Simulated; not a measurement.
A set of 12 reactions (redistribution), with CCSD(T)/CBS values in kJ/mol:

| reaction | ΔE |
| --- | --- |
| `F[B](F)[SnH3]` + `FBN[SiH3]` → `[SiH3][NH][SnH3]` + `FBB(F)F` | 149.5 |
| `COBCCl` + `Br[SiH2]Br` → `COBBr` + `ClC[SiH2]Br` | 19.7 |
| `[OH][Sn][O][SiH3]` + `COB(O)Br` → `[OH][Sn][Br]` + `COB(O)O[SiH3]` | -87.6 |
| `FBCF` + `C=[N][SnH3]` → `C=NBF` + `F[CH2][SnH3]` | -60.2 |
| `F[BH][GaH][F]` + `[AlH2][CH2]CBr` → `FBC[CH2][AlH2]` + `[F][GaH][Br]` | -202.0 |
| `O[SiH2][CH2][GeH2][OH]` + `FCO[SiH3]` → `O[SiH2]OCF` + `[OH][GeH2][CH2][SiH3]` | 1.0 |
| `[F][Sn][Cl]` + `[OH][AlH][SiH2]O` → `[OH][Sn][F]` + `O[SiH2][AlH][Cl]` | 31.7 |
| `F[BH][GaH][F]` + `[SiH3]CI` → `[F][GaH][I]` + `FBC[SiH3]` | -224.5 |
| `C[SiH](F)P` + `NC[SiH2]F` → `C[Si](N)(F)P` + `C[SiH2]F` | -174.1 |
| `F[BH][GaH][F]` + `FC(F)(F)O[SiH3]` → `FBOC(F)(F)F` + `[F][GaH][SiH3]` | -90.6 |
| `CN[SiH](N)S` + `C[N](C)[In]([OH])[F]` → `CN[SiH](N)O` + `C[N](C)[In]([F])[SH]` | -109.8 |
| `N[SiH](O)[Si](N)(F)F` + `CN[SiH2][SiH3]` → `N[SiH](O)[SiH2][SiH3]` + `CN[Si](N)(F)F` | -61.6 |

Gas-phase electronic energies from the program, PBE0-D4/def2-TZVP geometries. CBS: MP2 limit from def2 TZ/QZ plus the TZ coupled-cluster correction, frozen cores. Functionals use def2-TZVPP. B3LYP here is the variant with VWN-RPA as its local correlation; programs differ in this. def2 core potentials past Kr. For Br, Ga, Ge, I, In, Sn outer-core shells are correlated without core-valence functions, which leaves a few kJ/mol of doubt a bond. Scalar relativity is left out up to krypton. One conformer a species, not always the lowest.

Problem. Give the mean, mean absolute and largest difference (level minus CCSD(T)/CBS, kJ/mol) for: r2SCAN-D4, PBE0-D4, B3LYP-D4, ωB97X-V, ωB97M-V, B2PLYP, PBE, PBE0, B3LYP, HF/def2-TZVPP, MP2/def2-TZVPP, SCS-MP2/def2-TZVPP, MP2/CBS(def2), CCSD/CBS(def2). (Estimate.)

Solution. Computed: 
| level | mean | mean absolute | largest |
| --- | --- | --- | --- |
| r2SCAN-D4 | -3.0 | 5.4 | -13.9 |
| PBE0-D4 | -1.4 | 4.8 | -11.0 |
| B3LYP-D4 | 0.8 | 4.4 | -9.6 |
| ωB97X-V | 0.8 | 1.7 | 4.8 |
| ωB97M-V | -0.6 | 3.2 | 10.0 |
| B2PLYP | -0.2 | 2.9 | -6.3 |
| PBE | 2.2 | 6.7 | -14.0 |
| PBE0 | -1.4 | 5.6 | -11.1 |
| B3LYP | 0.7 | 6.0 | -11.4 |
| HF/def2-TZVPP | -5.3 | 10.2 | -28.7 |
| MP2/def2-TZVPP | -1.6 | 3.9 | -11.5 |
| SCS-MP2/def2-TZVPP | 0.4 | 2.7 | 5.0 |
| MP2/CBS(def2) | -1.0 | 3.2 | -8.5 |
| CCSD/CBS(def2) | -0.7 | 1.5 | -4.6 |

The largest T1 diagnostic in the set is 0.018, for `[OH][Sn][F]` (customary mark 0.02).

CCSD(T)/CBS is a level of theory with its own doubt, and the functionals carry their triple-zeta basis error, so these figures describe this set and don't rank the functionals.

Wall-clock times of runs on species here (3 to 14 atoms): PBE0-D4/def2-TZVPP single point (46 runs), 0.7 to 6 s each on 2 to 4 threads, plus one NVIDIA H100 GPU for 6 of the runs; wB97X-V/def2-TZVPP single point (46 runs), 1.7 to 14 s each on 2 to 4 threads, plus one NVIDIA H100 GPU for 6 of the runs; wB97M-V/def2-TZVPP single point (46 runs), 2.6 to 20 s each on 2 to 4 threads, plus one NVIDIA H100 GPU for 6 of the runs; PBE0-D4/def2-TZVP vibrational analysis (30 runs), 15 s to 3.2 min each on 2 to 4 threads. They ran on various AMD EPYC, Arm Neoverse and Intel Xeon processors (where recorded). Some hosts and some GPUs were shared with other jobs. The program was a development build.
